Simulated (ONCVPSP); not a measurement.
# Before and after: ONCV potential for neptunium

```
Element                 : neptunium (Np)
Generator               : ONCVPSP 4.0.1
Type                    : optimised norm-conserving Vanderbilt (ONCV)
Functional              : PBE
Relativity              : scalar-relativistic
Frozen core             : [Xe] 4f14 5d10
Valence charge          : 15
Reference configuration : 5f4 6s2 6p6 6d1 (charge +2)
Partial waves           : 6s: rc 1.50 bohr, ncon 4, nbas 7, qcut 3.8 1/bohr, 2 projectors, debl 1.8 Ha; 6p: rc 2.10 bohr, ncon 3, nbas 6, qcut 3.6 1/bohr, 2 projectors, debl 3.7 Ha; 6d: rc 2.95 bohr, ncon 3, nbas 6, qcut 3.1 1/bohr, 2 projectors, debl 2.6 Ha; 5f: rc 1.50 bohr, ncon 4, nbas 9, qcut 9.5 1/bohr, 2 projectors, debl 3 Ha
Local potential         : polynomial inside 1.40 bohr (lpopt 2, dvloc0 6 Ha)
Core correction         : none
```

In the s channel the program set the typed energies aside and used -2.325, 0.250 Ha.

Change: all radii scaled by about 1.32 (s 1.98, p 2.76, d 3.88, f 1.98 bohr); local potential polynomial inside 1.84 bohr (lpopt 2, dvloc0 6 Ha). In the s channel the program set the typed energies aside and used -2.325, 0.250 Ha. In the p channel the program set the typed energies aside and used -1.369, 0.050 Ha.

Cutoffs: the cutoffs (Ha) at which the residual kinetic energy of the hardest occupied pseudo-wave falls to 1 and 0.1 mHa per electron; they do not see the model core or the augmentation charge, which bear on the density cutoff. Errors are all-electron minus pseudo energies relative to the spin-unpolarised reference configuration.

Q: What does the change do?

A: The potential gets softer (50 Ha and 58 Ha → 33 Ha and 37 Ha); of the 3 tests that both files solve, the error grows in 1 and shrinks in 2 by more than 15 % and 0.3 meV (median size 6.5 → 7.3 meV); neither file shows a bound ghost. A larger radius leaves more room for a smooth pseudo-wave, so fewer plane waves are needed.

```tsv
quantity	base	changed
cutoff, loose	50 Ha	33 Ha
cutoff, tight	58 Ha	37 Ha
loose cutoff by channel	s 50 Ha, p 12 Ha, d 5.0 Ha, f 41 Ha	s 27 Ha, p 4.9 Ha, d 3.8 Ha, f 33 Ha
bound ghosts	none	none
GHOST(+) flags under 300 eV	s at 212.0 eV	none
tests with a reliable result	3 of 4	3 of 4
error for 5f4 6s2 6p6 6d1 7s2, meV [ΔE -19.07 eV]	+11	-7.3
error for 5f4 6s2 6p6 6d1 7s1, meV [ΔE -12.25 eV]	+6.5	+0.3
error for 5f4 6s2 6p6 6d0, meV [ΔE 18.35 eV]	-6.1	+53
```

Of two timed runs behind this, the shorter needed 5.8 s of wall time and the longer 6.1 s, on one thread (processor not recorded).
